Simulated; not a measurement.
Reactions of `NC(O)=[Se]`.

Calculated with an electronic-structure code (gas phase, PBE0-D4/def2-TZVP geometries, no zero-point term in ΔE). CCSD(T)/CBS is the MP2 limit (def2-TZVPP, def2-QZVPP) plus CCSD(T) − MP2 in def2-TZVPP, frozen cores. This one scheme is used for every species, atoms too. Functionals use def2-TZVPP. Open shells (•) are unrestricted, without spin–orbit coupling. Spin–orbit coupling would lower the free atoms: a little for C, O; clearly for Se. Bonds to Se are less sure, by a few kJ/mol each and by 10 to 20 or more in all where they break to atoms, as the def2 sets lack core-valence functions. Scalar relativity is left out up to krypton. Each species was taken in one conformer, which may not be the lowest.

```
                                           reaction  r2SCAN-D4 (kJ/mol)  PBE0-D4 (kJ/mol)  MP2/CBS(def2) (kJ/mol)  PBE-D4 (kJ/mol)
                `NC(O)=[Se]` + H₂ → `OC=[Se]` + NH₃                  39                37                      27               34
`NC(O)=[Se]` + `O[SiH3]` → `OC(=[Se])O[SiH3]` + NH₃                  29                30                      27               26
           `NC(O)=[Se]` → C• + 3 H• + N• + O• + Se•                2581              2585                    2644             2688
            `NC(O)=[Se]` + H–F → `NC(F)=[Se]` + H₂O                  43                48                      51               43
                `NC(O)=[Se]` + H₂ → `NC=[Se]` + H₂O                 -14               -20                     -30              -18
```

Give the CCSD(T)/CBS values in the same order. (Estimate.)

The program gave: 21, 25, 2566, 48, -32 kJ/mol.

Largest T1 diagnostic: 0.017, for `NC=[Se]`.

Wall-clock times of runs on species here (2 to 9 atoms): CCSD(T)/def2-QZVPP single point (4 runs), 0.15 to 10 s each on 2 threads; PBE0-D4/def2-TZVPP single point (10 runs), 0.05 to 3.1 s each on 2 to 4 threads; CCSD(T)/def2-TZVPP single point (10 runs), 0.1 s to 3 min each on 2 to 4 threads; PBE0-D4/def2-TZVP vibrational analysis (9 runs), 0.15 s to 1.8 min each on 2 threads. They ran on various AMD EPYC and Arm Neoverse processors (where recorded). Some hosts were shared, and the program was a development build.
